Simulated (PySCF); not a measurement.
The numbers below are computed, except where a source is named.
# GeH3

GeH3 is a small molecule (built as: Ge site whose three back bonds go to H, H, H), neutral, doublet. The structure was relaxed in the gas phase by PBE0-D3(BJ)/def2-SVP. No frequency run checks that it is a minimum.

SMILES: [GeH3]

```xyz
4

Ge    0.279   -0.187   -0.140
H    -0.240   -0.975    1.080
H    -0.809   -0.071   -1.227
H     0.798    1.203    0.277
```
Atom numbers follow the order of the file, from 1.

EPR values by unrestricted B3LYP, def2-TZVP-core on Ge, pcH-1 on H (-core: s and p functions uncontracted, three tight s functions added).

(1) Predict g and the largest hyperfine couplings. Where does the spin sit?

(2) How do the isotropic couplings move with BHandHLYP?

## Answers

(1) g = 2.0020, 2.0187, 2.0187. The spin sits on Ge1 (92 %, bonded to 3 H) by Mulliken populations.
| atom | isotope | isotropic (MHz) | dipolar, principal values (MHz) |
| --- | --- | --- | --- |
| Ge1 | 73Ge | -201.9 | -69.6, 34.8, 34.8 |
| H4 | 1H | 56.8 | -8.6, 2.2, 6.5 |
| H2 | 1H | 56.7 | -8.6, 2.2, 6.5 |
| H3 | 1H | 56.6 | -8.6, 2.2, 6.5 |

(2) Ge1 -201.9 to -218.6 MHz, H4 56.8 to 54.7 MHz, H2 56.7 to 54.6 MHz, H3 56.6 to 54.5 MHz.

Hyperfine couplings lack scalar relativity, which matters from Cu on.

Cost: of two timed runs behind this (inputs of 4 atoms), the shorter took 26 s of wall time and the longer 37 s, on one thread of Arm Neoverse V1. The hosts were shared, so the times are rough.
